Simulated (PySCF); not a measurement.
**Electron correlation in Rn+ (radon, charge +1)**

[Xe] 4f14 5d10 6s2 6p5, 2P determinant. All numbers are calculated (PySCF 2.14, scalar relativity through the core potential, in def2-TZVP with the def2 core potential (60 electrons) (6s5p3d2f, 50 functions)). Frozen: 5s2 5p6 5d10; 7 electrons correlated.

MP2 pair energies summed by pair of shells (mhartree):

```
 pair  energy  share (%)
6p-6p  -63.98       63.0
6s-6p  -32.19       31.7
6s-6s   -5.36        5.3
```

Total MP2 correlation energy: -101.53 mhartree.

Same-spin part -23.14 and opposite-spin part -78.40 mhartree; SCS-MP2 scales them by 1/3 and 6/5 to -101.79 mhartree.

```tsv
level	correlation energy (mhartree)
CCSD	-117.64
(T)	-2.93
CCSD(T)	-120.57
```

Diagnostics: T1 = 0.0052, D1 = 0.0146, largest double amplitude 0.040.

Q: Is a single reference adequate?

A: Yes, within this model without spin-orbit coupling: T1 lies below 0.03 and no double amplitude reaches 0.07.

Run times: of two timed runs behind this, the shorter took 0.03 s of wall time and the longer 1 s, on one thread of Arm Neoverse V2. The hosts were shared, so the times are rough. Work shared with other runs, such as the integrals, isn't counted.
